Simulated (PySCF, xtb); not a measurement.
2-(4-methylthiophen-2-yl)furan (C9H8OS), SMILES Cc1csc(-c2ccco2)c1.

GFN2-xTB (xtb) at its own geometry gives an orbital gap of 2.91 eV and a dipole moment of 1.56 D.

The structure is a stationary point at PBE-D3(BJ)/def2-SVP. One conformer was computed; it need not be the lowest.

**Question.** What does PBE/def2-SVP in PySCF give? (The exact figures need the calculation; the answer reports its results.)

**Answer.** gap 3.00 eV (levels -4.78 and -1.78 eV), dipole 1.02 D.
